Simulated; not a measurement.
Numerical settings for the curium ion Cm21+, [Xe] 4f14 5d7. All-electron calculation, scalar-relativistic Kohn-Sham, BLYP, spin-unpolarised, spherical densities, point nucleus. Program: a radial shooting solver on a logarithmic mesh with Libxc functionals. The defaults (mesh step 0.008 in ln r, mesh end at 40 bohr or more with all orbitals vanishing there, Anderson mixing 0.5 over 9 steps, residual threshold near 1e-9 with the energy settled to 1e-9 hartree or 1e-11 of itself, here a cap of 96 iterations) give E = -31076.939 hartree and 5d at -541.68 eV in 15 iterations. Run on one thread of a shared host, so times are rough (Arm Neoverse V2): 0.15 s of CPU time, 0.15 s wall, 15 iterations on 2476 mesh points. Changes against that run (0 stands for a change within the tolerance of the run):

| setting | iterations | converged | E (mhartree) | e(5d) (meV) | CPU (s) |
|---|---|---|---|---|---|
| mesh step in ln r 0.03 | 15 | yes | +0.0218 | 0 | 0.05 |
| mesh step in ln r 0.012 | 15 | yes | 0 | 0 | 0.1 |
| mesh step in ln r 0.05 | 15 | yes | +0.461 | +0.055 | 0.03 |
| mesh end (bohr) 12 | 15 | yes | 0 | 0 | 0.15 |
| mesh end (bohr) 8 | 15 | yes | 0 | 0 | 0.15 |
| residual threshold 1e-16 | 96 | no | 0 | 0 | 0.37 |
| residual threshold 1e-05 | 11 | yes | +0.000969 | +0.341 | 0.12 |
| mixing 1 | 10 | yes | 0 | 0 | 0.11 |
| linear mixing, mixing 0.5 | 31 | yes | 0 | 0 | 0.27 |
| linear mixing, mixing 0.2 | 90 | yes | 0 | 0 | 0.72 |
| mixing history 3 | 17 | yes | 0 | 0 | 0.16 |
| iteration cap 3 | 3 | no | +567 | -9.61e+03 | 0.04 |

No run marked as converged misses the energy by more than 1 mhartree. A mesh that ends early acts as a hard wall.
